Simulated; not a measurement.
CH2F2K (charge +1), singlet: a pair in one relaxed arrangement.

The input file, in.yaml:

```yaml
crystal:
  periodic: [false, false, false]
  atoms:
    - {symbol: K, position_ang: [-0.016308, 0.022201, -2.750989]}
    - {symbol: F, position_ang: [-0.442590, 0.996478, -0.171650]}
    - {symbol: C, position_ang: [0.003829, -0.005189, 0.645758]}
    - {symbol: F, position_ang: [0.440509, -0.993529, -0.192840]}
    - {symbol: H, position_ang: [0.844846, 0.361774, 1.233038]}
    - {symbol: H, position_ang: [-0.830285, -0.381635, 1.236883]}
basis:
  gaussian: {orbitals: "def2-TZVPPD.json"}
total_charge: 1
hamiltonian: {xc: {name: wB97X-V}}
```

The basis file named in the input lies beside it (Basis Set Exchange, JSON).

Run by:

```bash
dft run in.yaml --threads 4 --pin off --events-out ev --progress --plain --max-ram 9574MiB
```

The run's output:

```
Functional definition: wB97X-V
  name "wB97X-V"
  cite "Mardirossian & Head-Gordon, Phys. Chem. Chem. Phys. 16, 9904 (2014) doi:10.1039/C3CP54374A"
  cite "Becke, J. Chem. Phys. 107, 8554 (1997) doi:10.1063/1.475007"
  cite "Vydrov & Van Voorhis, J. Chem. Phys. 133, 244103 (2010) doi:10.1063/1.3521275"
  parameter omega = 0.3/bohr
  parameter cx = 0.167
  parameter cx1 = 0.603
  parameter cx2 = 1.194
  parameter css0 = 0.556
  parameter css1 = -0.257
  parameter cos0 = 1.219
  parameter cos1 = -1.850
  parameter b = 6.0
  parameter c = 0.01
  exchange = spin_sum(e_x_unif_sr(omega)*poly(b97_u_x, 1 - cx, cx1, cx2)) + cx*exact_x_sr(omega) + exact_x_lr(omega)
  correlation = spin_sum(e_c_pw_same_spin*poly(b97_u_same, css0, css1))
      + integral(e_c_pw_opposite_spin*poly(b97_u_opposite, cos0, cos1)) + vv10(b, c)
1036 factors; their error is unknown
320 factors; integrals over basis functions are off by at most 3.8e-5 eV
mean field evaluation 1: about -22814.9947 eV, gradient 7.4e1 eV
mean field evaluation 2: about -22814.8436 eV, gradient 7.9e1 eV
mean field evaluation 4: about -22822.2970 eV, gradient 1.4e0 eV
mean field evaluation 8: about -22822.3591 eV, gradient 4.4e-1 eV
mean field -22822.35933900 eV, -838.7062361576 hartree, gradient 7.5e-5 eV, S^2 0.000000; 0 other end points of the search recorded, 0 dependent functions left out
reference -22822.35933652 eV, -838.7062360662 hartree; 22, 22 occupied and 165, 165 virtual orbitals, 1036 factors
Total energy: -22822.35933652 eV, -838.7062360662 hartree
```

The lines “mean field evaluation” count trial sets of orbitals through the whole run, from several starts and some on an approximate energy, so they need not fall steadily or lie above the final value.

Hardware: 4 CPU threads of an Arm Neoverse V1, shared host. Wall time about 6.5 s.
